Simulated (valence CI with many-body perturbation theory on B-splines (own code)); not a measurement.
**E1 line list for Ra⁵⁵⁺**

Calculated by configuration interaction combined with many-body perturbation theory (CI+MBPT): five valence electrons over a frozen Dirac-Fock core [Ar] 3d10, radial functions for each j: 11 s, 11 p, 10 d, 8 f, 5 g, 2 h, with the one-electron correlation potential Σ1 (screened to all orders), the two-electron term Σ2, the three-electron term Σ3, Breit, model QED; selected single and double excitations, second order for the rest, scaled by the run's own slope (own B-spline code, finite nucleus).

The last digits are not significant, and no measured levels were compared; by estimate large intervals hold to a few tenths of a per cent, small ones and those within an open d or f shell to about a per cent. Among the levels kept, up to 2100 cm⁻¹ of a level comes from second order outside the variational space, and about a tenth of that is noise between levels of different J, which matters for small intervals.

Lines 1 to 50 of 578 in falling wavelength, among levels below 930.84 eV, chosen from the strongest by gf and those to the six lowest levels. Wavelengths and rates use the calculated energies. Electric multipoles are in the length gauge, E1 and E2 with the static RPA response of the core. Weak lines are less certain than strong ones. Lines between different terms over intervals too small for the method are left out, as are lines whose strength nearly cancels. Where a level lies close to another of its J and parity, the split of strength between their lines is uncertain. The highest levels of a list are the least certain.

Levels are named by their leading jj configuration (3d3/2^4 stands for four electrons in 3d with j = 3/2), which in mixed levels can hold well under half, so a name can repeat and another be missing. Letters in brackets count levels of one name in rising energy.

```csv
λ vac (nm),Upper,Lower,A (s⁻¹),S (a.u.)
11.24,(4s 4p1/2^2 4d3/2^2) J=5/2,(4s^2 4p1/2 4d3/2^2) J=3/2,1.22e+10,5.13e-02
10.87,(4s 4p1/2 4p3/2^2 4d3/2) J=7/2 [a],(4s^2 4p3/2^2 4d3/2) J=5/2,8.18e+09,4.16e-02
10.69,(4s 4p1/2^2 4p3/2 4d3/2) J=7/2,(4s^2 4p1/2 4p3/2 4d3/2) J=5/2 [b],1.26e+10,6.08e-02
10.46,(4s 4p1/2^2 4d3/2 4d5/2) J=9/2,(4s^2 4p1/2 4d3/2 4d5/2) J=7/2 [b],1.20e+10,6.78e-02
10.14,(4s 4p1/2 4p3/2^2 4d3/2) J=9/2,(4s^2 4p3/2^2 4d3/2) J=7/2,1.81e+10,9.32e-02
9.954,(4s 4p1/2^2 4p3/2 4f5/2) J=7/2 [a],(4s^2 4p1/2 4p3/2 4f5/2) J=5/2 [c],9.25e+09,3.60e-02
9.948,(4s 4p1/2^2 4d3/2 4d5/2) J=7/2 [b],(4s^2 4p1/2 4d3/2 4d5/2) J=7/2 [b],8.18e+09,3.18e-02
9.908,(4s 4p1/2^2 4d3/2^2) J=1/2,(4s^2 4p1/2 4d3/2^2) J=1/2,3.74e+10,3.59e-02
9.836,(4s 4p1/2^2 4p3/2 4d5/2) J=9/2,(4s^2 4p1/2 4p3/2 4d5/2) J=9/2,1.44e+10,6.76e-02
9.748,(4s 4p1/2^2 4p3/2 4d5/2) J=7/2 [a],(4s^2 4p1/2 4p3/2 4d5/2) J=7/2 [b],9.07e+09,3.32e-02
9.702,(4s 4p1/2^2 4p3/2 4f7/2) J=11/2,(4s^2 4p1/2 4p3/2 4f7/2) J=11/2,1.61e+10,8.71e-02
9.673,(4s 4p1/2 4p3/2^2 4d3/2) J=5/2 [c],(4s^2 4p3/2^2 4d3/2) J=3/2 [b],1.51e+10,4.06e-02
9.650,(4s 4p1/2^2 4p3/2 4d5/2) J=7/2 [a],(4s^2 4p1/2 4p3/2 4d5/2) J=5/2 [b],1.30e+10,4.63e-02
9.528,(4s 4p1/2^2 4p3/2^2) J=5/2,(4s^2 4p1/2 4p3/2^2) J=5/2,1.63e+10,4.18e-02
9.454,(4s 4p1/2^2 4p3/2 4f7/2) J=9/2 [a],(4s^2 4p1/2 4p3/2 4f7/2) J=9/2 [b],1.44e+10,5.99e-02
9.453,(4s 4p1/2^2 4p3/2 4f5/2) J=9/2,(4s^2 4p1/2 4p3/2 4f7/2) J=7/2 [a],1.86e+10,7.74e-02
9.448,(4s 4p1/2^2 4p3/2 4f7/2) J=9/2 [a],(4s^2 4p1/2 4p3/2 4f5/2) J=7/2 [b],2.23e+10,9.30e-02
9.447,(4s 4p1/2 4p3/2^2 4d5/2) J=11/2,(4s^2 4p3/2^2 4d5/2) J=9/2,2.47e+10,1.23e-01
9.427,(4s 4p1/2^2 4d5/2^2) J=9/2,(4s^2 4p1/2 4d5/2^2) J=7/2,2.80e+10,1.16e-01
9.414,(4s 4p1/2^2 4d5/2^2) J=9/2,(4s^2 4p1/2 4d5/2^2) J=9/2,1.75e+10,7.20e-02
9.404,(4s 4p1/2^2 4d3/2^2) J=3/2,(4s^2 4p1/2 4d3/2^2) J=5/2,3.36e+10,5.52e-02
9.358,(4s 4p1/2^2 4p3/2 4f5/2) J=9/2,(4s^2 4p1/2 4p3/2 4f5/2) J=9/2,1.81e+10,7.32e-02
9.354,(4s 4p1/2^2 4p3/2 4f7/2) J=7/2 [a],(4s^2 4p1/2 4p3/2 4f7/2) J=5/2 [a],1.39e+10,4.50e-02
9.320,(4s 4p1/2^2 4d3/2 4d5/2) J=7/2 [a],(4s^2 4p1/2 4d3/2 4d5/2) J=5/2,1.21e+10,3.87e-02
9.319,(4s 4p1/2^2 4p3/2 4f7/2) J=11/2,(4s^2 4p1/2 4p3/2 4f7/2) J=9/2 [a],2.74e+10,1.31e-01
9.259,(4s 4p1/2 4p3/2^2 4d5/2) J=9/2 [b],(4s^2 4p3/2^2 4d5/2) J=7/2,2.54e+10,9.97e-02
9.258,(4s 4p1/2^2 4p3/2 4d5/2) J=9/2,(4s^2 4p1/2 4p3/2 4d5/2) J=7/2 [a],2.78e+10,1.09e-01
9.236,(4s 4p1/2 4p3/2^2 4d5/2) J=7/2 [e],(4s^2 4p3/2^2 4d5/2) J=5/2 [b],2.62e+10,8.15e-02
9.223,(4s 4p1/2 4p3/2^2 4d3/2) J=7/2 [b],(4s^2 4p3/2^2 4d3/2) J=5/2,9.63e+09,2.98e-02
9.196,(4s 4p1/2^2 4p3/2 4d3/2) J=7/2,(4s^2 4p1/2 4p3/2 4d3/2) J=7/2,2.03e+10,6.23e-02
9.181,(4s 4p1/2^2 4p3/2 4d5/2) J=5/2 [a],(4s^2 4p1/2 4p3/2 4d5/2) J=5/2 [a],2.12e+10,4.85e-02
9.175,(4s 4p1/2^2 4p3/2 4d3/2) J=5/2 [a],(4s^2 4p1/2 4p3/2 4d3/2) J=5/2 [a],2.02e+10,4.61e-02
9.168,(4s 4p1/2^2 4d3/2 4d5/2) J=7/2 [a],(4s^2 4p1/2 4d3/2 4d5/2) J=7/2 [a],2.14e+10,6.50e-02
9.150,(4s 4p1/2^2 4d3/2 4d5/2) J=5/2 [a],(4s^2 4p1/2 4d3/2 4d5/2) J=5/2,1.88e+10,4.25e-02
9.134,(4s 4p1/2^2 4p3/2 4f5/2) J=7/2 [a],(4s^2 4p1/2 4p3/2 4f5/2) J=7/2 [a],1.78e+10,5.36e-02
9.118,(4s 4p1/2^2 4p3/2 4f7/2) J=3/2,(4s^2 4p1/2 4p3/2 4f7/2) J=5/2 [b],3.33e+10,4.98e-02
9.114,(4s 4p1/2^2 4d5/2^2) J=5/2,(4s^2 4p1/2 4d5/2^2) J=5/2,2.33e+10,5.23e-02
9.111,(4s 4p1/2^2 4d5/2^2) J=5/2,(4s^2 4p1/2 4d5/2^2) J=3/2,2.52e+10,5.63e-02
9.072,(4s 4p1/2^2 4p3/2 4f5/2) J=5/2 [a],(4s^2 4p1/2 4p3/2 4f5/2) J=7/2 [a],1.30e+10,2.88e-02
9.071,(4s 4p1/2^2 4p3/2 4f5/2) J=7/2 [a],(4s^2 4p1/2 4p3/2 4f5/2) J=5/2 [a],1.36e+10,4.00e-02
9.050,(4s 4p1/2^2 4p3/2^2) J=5/2,(4s^2 4p1/2 4p3/2^2) J=3/2,2.36e+10,5.18e-02
9.045,(4p1/2^2 4p3/2^3) J=3/2,(4s 4p1/2 4p3/2^3) J=3/2 [b],2.10e+10,3.06e-02
9.030,(4s 4p1/2^2 4d3/2 4d5/2) J=9/2,(4s^2 4p1/2 4d3/2 4d5/2) J=9/2,2.29e+10,8.34e-02
9.030,(4s 4p1/2^2 4p3/2 4d5/2) J=7/2 [b],(4s^2 4p1/2 4p3/2 4d5/2) J=5/2 [b],1.23e+10,3.58e-02
9.011,(4s 4p1/2^2 4d5/2^2) J=1/2,(4s^2 4p1/2 4d5/2^2) J=1/2,5.70e+10,4.12e-02
9.009,(4s 4p1/2^2 4p3/2 4d5/2) J=5/2 [a],(4s^2 4p1/2 4p3/2 4d5/2) J=3/2 [a],2.72e+10,5.89e-02
9.003,(4s 4p1/2^2 4d3/2 4d5/2) J=5/2 [a],(4s^2 4p1/2 4d3/2 4d5/2) J=7/2 [a],1.55e+10,3.36e-02
8.991,(4s 4p1/2 4p3/2^3) J=5/2,(4s^2 4p3/2^3) J=3/2,2.69e+10,5.79e-02
8.969,(4s 4p1/2^2 4p3/2 4f7/2) J=5/2 [a],(4s^2 4p1/2 4p3/2 4f7/2) J=7/2 [b],2.14e+10,4.57e-02
8.949,(4s 4p1/2^2 4p3/2 4d5/2) J=1/2,(4s^2 4p1/2 4p3/2 4d5/2) J=3/2 [b],4.35e+10,3.07e-02
```

Timing: a run of the calculation behind this took 5.4 min of wall time on one thread of Arm Neoverse V1. The host was shared with other jobs, which can slow a run.
